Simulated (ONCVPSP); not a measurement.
# Ra (Z = 88): ONCV pseudisation with LDA (Perdew-Zunger), scalar-relativistic reference atom.

Ra, optimised norm-conserving Vanderbilt (ONCV), made with ONCVPSP 4.0.1 (LDA (Perdew-Zunger), scalar-relativistic). Core [Xe] 4f14 5d10, reference 6s2 6p6 7s2. Waves: 6s+7s: rc 3.00 bohr, ncon 5, nbas 8, qcut 4.7 1/bohr, 2 projectors; 6p: rc 4.64 bohr, ncon 5, nbas 8, qcut 4.7 1/bohr, 2 projectors, debl 3.4 Ha; d scattering state at 0.41 Ha: rc 3.05 bohr, ncon 4, nbas 9, qcut 3.3 1/bohr, 2 projectors, debl 2.5 Ha. Local part: polynomial inside 2.75 bohr (lpopt 1, dvloc0 0 Ha). Core correction: none.

In the p channel the program set the typed energies aside and used -0.614, 0.050 Ha. In the d channel the program set the typed energies aside and used 0.050, 2.550 Ha.

All-electron outer shells of the reference configuration (LDA (Perdew-Zunger), scalar-relativistic, ld1.x):

| shell | level (eV) | outermost node (bohr) | outermost maximum (bohr) |
| --- | --- | --- | --- |
| 6s | -35.18 | 0.86 | 1.51 |
| 6p | -16.70 | 0.98 | 1.84 |
| 7s | -3.42 | 1.99 | 4.00 |

Calculated quality:

- Cutoffs needed: 7.5 Ha and 8.9 Ha (the cutoffs (Ha) at which the residual kinetic energy of the hardest occupied pseudo-wave falls to 1 and 0.1 mHa per electron)
- Ghost test: no bound ghost flagged; no localised positive-energy state flagged
- Largest excitation error: -3.8 meV (all-electron minus pseudo) for 6s2 6p6 6d1 7s1, out of 4 test configurations

Generation and tests took about 6.4 s on one core of a shared server CPU.
